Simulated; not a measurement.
Computed with an electronic-structure code on PBE0-D4/def2-TZVP structures; ΔE is electronic, products minus reactants. CCSD(T)/CBS is the MP2 limit (def2-TZVPP, def2-QZVPP) plus CCSD(T) − MP2 in def2-TZVPP, frozen cores. This one scheme is used for every species. Functionals use def2-TZVPP. Each species was taken in one conformer, which may not be the lowest.

Reaction (ligand exchange at the Si–N bond): `C[SiH2][SiH2]N` + H₂S → `C[SiH2][SiH2]S` + NH₃

```tsv
level	ΔE (kJ/mol)	difference from CCSD(T)/CBS
BLYP-D4	-22.1	0.6
r2SCAN-D4	-25.3	-2.6
ωB97X-V	-19.9	2.8
ωB97M-V	-20.4	2.3
r2SCAN	-24.7	-2.0
r2SCAN0	-23.5	-0.8
CAM-B3LYP	-12.1	10.6
LC-ωPBE	-19.0	3.7
HF/def2-SVP	-11.4	11.3
CCSD(T)/def2-SVP	-18.2	4.5
HF/def2-TZVPP	-10.2	12.5
CCSD/def2-TZVPP	-17.2	5.5
HF/def2-QZVPP	-9.1	13.6
SCS-MP2/def2-QZVPP	-19.8	2.9
MP2/CBS(def2)	-25.7	-3.0
CCSD/CBS(def2)	-20.0	2.7
CCSD(T)/CBS	-22.7	0
```

(1) What do rigid-rotor, harmonic-oscillator terms from PBE0-D4/def2-TZVP frequencies (298.15 K, 1 bar) make of the CCSD(T)/CBS value? (Estimate.)

Largest T1 diagnostic among the species: 0.011.

## Answers

(1) Computed: ΔZPE = +8.1 kJ/mol, ΔH = -14.6 kJ/mol, ΔS = -6 J/(mol·K), ΔG = -12.8 kJ/mol. Modes under 50 cm⁻¹ make the entropy rough.

Leaving LDA and LC-ωPBE aside and taking each functional with its dispersion term where it has one, the values, not all of them listed here, spread over 15.6 kJ/mol, from revPBE-D4 to CAM-B3LYP-D4. LDA lies +4.8 kJ/mol from PBE without D4. From BLYP to BHLYP (50 % exact exchange), in def2-TZVPP and without D4, ΔE moves by +3.9 kJ/mol. At CCSD(T), def2-SVP lies +4.5 kJ/mol from the extrapolated value and def2-TZVPP +2.9 kJ/mol.

CCSD(T)/CBS has its own doubt, a few kJ/mol and more with outer-core shells, so smaller differences from it don't rank the levels.

Wall-clock times of runs on species here (3 to 13 atoms): BLYP-D4/def2-TZVPP single point (4 runs), 0.2 to 2.4 s each; PBE-D4/def2-TZVPP single point (4 runs), 0.2 to 2.9 s each; LC-wPBE/def2-TZVPP single point (3 runs), 0.75 to 3 s each; B97M-V/def2-TZVPP single point (4 runs), 0.55 to 11 s each; PBE0-D4/def2-TZVP relaxation (4 runs), 0.6 to 31 s each; PBE0-D4/def2-TZVP vibrational analysis (4 runs), 2.9 s to 2.6 min each. They ran on 2 to 4 threads of various AMD EPYC and Arm Neoverse processors (where recorded). Some hosts were shared, and the program was a development build.
